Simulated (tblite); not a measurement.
**Question.** Give a GFN2-xTB geometry of `C[C]1OC(=S)O[C+]1F` [radical]. (Charge +1 and doublet state.)

**Answer.** 
Z-matrix in Å and degrees, rows numbered from 1:
```
C 
C   1  1.4630
O   2  1.3618  1  121.88
C   3  1.3258  2  108.83  1   179.77
S   4  1.6605  3  125.06  2   179.92
O   4  1.3301  3  110.17  2    -0.01
C   6  1.3504  4  106.54  3     0.09
F   7  1.2895  2  131.65  1     0.34
H   1  1.0914  2  110.37  3    46.85
H   1  1.0940  2  110.46  3   -70.21
H   1  1.0872  2  110.41  3   169.25
```

C4 (carbon bonded to 2 O and S) is planar (angles 125.1°, 124.8° and 110.2°, sum 360.0°, 0.00 Å off the plane of its three neighbours). The 2 C–C bonds span 1.375 Å (C2–C7, drawn single) to 1.463 Å (C1–C2, drawn single), a spread of 0.088 Å. The 5-membered ring C2–O3–C4–O6–C7 has internal angles of 105.1° to 110.2°; it is planar, 0.00 Å rms from its mean plane, widest ring torsion 0°. The C–O distances run from 1.326 Å (O3–C4, drawn single) to 1.362 Å (C2–O3, drawn single), a spread of 0.036 Å.

Computed geometry: GFN2-xTB, gas phase. This method treats the open shell by occupation alone, without spin polarisation.

Point group: near Cs, missed by 0.33 Å at most; the miss may be what the optimiser left on a soft mode. Its GFN2-xTB frequencies are all real (lowest 70 cm⁻¹).

The run took 0.24 s wall on one thread, Arm Neoverse V2 (aarch64), no GPU, shared host. This is the geometry optimisation.
